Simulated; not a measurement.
A set of 12 reactions (ligand exchange), with CCSD(T)/CBS values in kJ/mol:

```
                                                                                                     reaction      ΔE
                                        `[CH3][Sn]([Cl])([Cl])[Cl]` + NH₃ → `[NH2][Sn]([Cl])([Cl])[Cl]` + CH₄    -1.8
                                                   `[NH2][Y]([NH2])[Cl]` + NH₃ → `[NH2][Y]([NH2])[NH2]` + HCl   147.7
                             `[SiH3]C1O[SiH2]O1` + `[CH3][AlH][TeH]` → `[CH3][AlH][Te][SiH3]` + `C1O[SiH2]O1`   -88.6
`[SiH3][SiH]1[CH2][SbH]1` + `[OH][In]([Cl])[O][SiH3]` → `[SiH3][O][In]([Cl])[O][SiH3]` + `[CH2]1[SiH2][SbH]1`   -83.9
                                                    `FC[SiH]1[SiH2][Se]1` + H–F → `F[SiH]1[SiH2][Se]1` + `CF`  -139.3
                                                     `[BH2][GaH][OH]` + `CC(N)=O` → `BNC(C)=O` + `[OH][GaH2]`  -133.5
                                                   `[NH2][Al]([Cl])[Br]` + NH₃ → `[NH2][Al]([NH2])[Cl]` + HBr    75.8
                                                   `[OH][GeH2][SiH2]S` + CH₃OH → `C[O][GeH2][OH]` + `[SiH3]S`   -21.8
                                         `C[O][GeH2][CH2][Si](C)(C)C` + HI → `C[O][GeH2][I]` + `C[Si](C)(C)C`   -77.5
                                                     `[NH2][In]([Br])[Br]` + H–F → `[NH2][In]([F])[Br]` + HBr    82.5
                            `BO[SiH](O)[SiH3]` + `Cl[SiH]1N[SiH2]1` → `BN1[SiH2][SiH]1Cl` + `O[SiH](O)[SiH3]`    21.8
                                `[SiH3]CO[SiH2]Cl` + `O[SiH](F)[SeH]` → `F[SiH]([SeH])O[SiH3]` + `CO[SiH2]Cl`  -119.1
```

Program: an electronic-structure code. Geometries: PBE0-D4/def2-TZVP. ΔE: electronic, gas phase. CCSD(T)/CBS adds triple-zeta CCSD(T) − MP2 to the extrapolated MP2 energy (def2 sets, frozen cores). This one scheme is used for every species. Functionals use def2-TZVPP. B3LYP here is the variant with VWN-RPA as its local correlation; programs differ in this. Elements past krypton have def2 core potentials. For Br, Ga, Ge, I, In, Sb, Se, Sn, Te, Y outer-core shells are correlated without core-valence functions, which leaves a few kJ/mol of doubt a bond. Scalar relativity is left out up to krypton. Each species was taken in one conformer, which may not be the lowest.

Give the mean, mean absolute and largest difference (level minus CCSD(T)/CBS, kJ/mol) for: PBE0-D4, ωB97X-V, ωB97M-V, PBE, r2SCAN, PBE0, B3LYP, SCS-MP2/def2-TZVPP, CCSD/def2-TZVPP, CCSD(T)/def2-TZVPP, SCS-MP2/def2-QZVPP, HF/CBS(def2), MP2/CBS(def2), CCSD/CBS(def2). (Best estimate.)

Computed: 
```
             level   mean  mean absolute  largest
           PBE0-D4    3.7            5.5     17.8
           ωB97X-V   -1.2            3.2    -10.8
           ωB97M-V   -1.0            3.0     -6.9
               PBE    2.7            9.2     26.3
            r2SCAN   -1.1            4.3    -10.4
              PBE0    2.1            5.6     15.9
             B3LYP   -4.3            6.3    -18.8
SCS-MP2/def2-TZVPP   -4.8            4.8    -14.3
   CCSD/def2-TZVPP   -1.9            3.4     -7.7
CCSD(T)/def2-TZVPP   -0.9            3.1      7.8
SCS-MP2/def2-QZVPP   -4.7            4.7    -12.1
      HF/CBS(def2)  -11.1           15.9    -38.7
     MP2/CBS(def2)   -1.3            3.6     -9.8
    CCSD/CBS(def2)   -1.0            2.0     -5.6
```

The largest T1 diagnostic in the set is 0.015, for `[OH][In]([Cl])[O][SiH3]` (customary mark 0.02).

CCSD(T)/CBS is a level of theory with its own doubt, and the functionals carry their triple-zeta basis error, so these figures describe this set and don't rank the functionals.

Wall-clock times of runs on species here (2 to 24 atoms): PBE0-D4/def2-TZVPP single point (44 runs), 0.15 to 18 s each on 2 to 6 threads, plus one NVIDIA H100 GPU for 2 of the runs; wB97X-V/def2-TZVPP single point (44 runs), 0.4 to 36 s each on 2 to 6 threads, plus one NVIDIA H100 GPU for 2 of the runs; B97M-V/def2-TZVPP single point (37 runs), 0.45 to 31 s each on 2 to 6 threads, plus one NVIDIA H100 GPU for 2 of the runs; MP2/def2-QZVPP single point (34 runs), 5.5 to 77 s each on 2 to 6 threads, plus one NVIDIA H100 GPU for 5 of the runs; PBE0-D4/def2-TZVP relaxation (44 runs), 0.65 s to 3.7 min each on 2 to 6 threads, plus one NVIDIA H100 GPU for 4 of the runs; PBE0-D4/def2-TZVP vibrational analysis (34 runs), 1.2 s to 8.9 min each on 2 to 4 threads, plus one NVIDIA H100 GPU for one of the runs. They ran on various AMD EPYC, Arm Neoverse and Intel Xeon processors (where recorded). Some hosts and some GPUs were shared, so the times are rough. The program was a development build.
